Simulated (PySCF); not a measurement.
Computed IR spectrum (relative IR intensity) of a molecule C₂H₆F₂OSi. The structure is a stationary point at ωB97X-D3(BJ)/def2-SVP. The values are those of a single conformer. Computed with ωB97X-D3(BJ)/def2-SVP (PySCF). Frequencies are harmonic and unscaled.

Lines under 2 % of the strongest are left out, and lines within 2 cm⁻¹ are merged.

```
ν (cm⁻¹)  relative intensity
--------  ------------------
287                      3.2
329                      4.2
359                      3.5
476                       15
839                      5.0
842                       13
926                       44
973                       59
1019                      30
1131                     3.8
1190                     100
1442                     9.0
2399                      24
3059                     8.3
3075                     2.6
3114                     5.4
3175                     3.9
3178                     4.5
```

Problem. Pick the molecule that these values belong to.
A. CCO[SiH](F)F
B. O[C@H]([SiH3])C(F)F
C. COC[SiH](F)F
D. CO[Si](C)(F)F

Solution. A, CCO[SiH](F)F
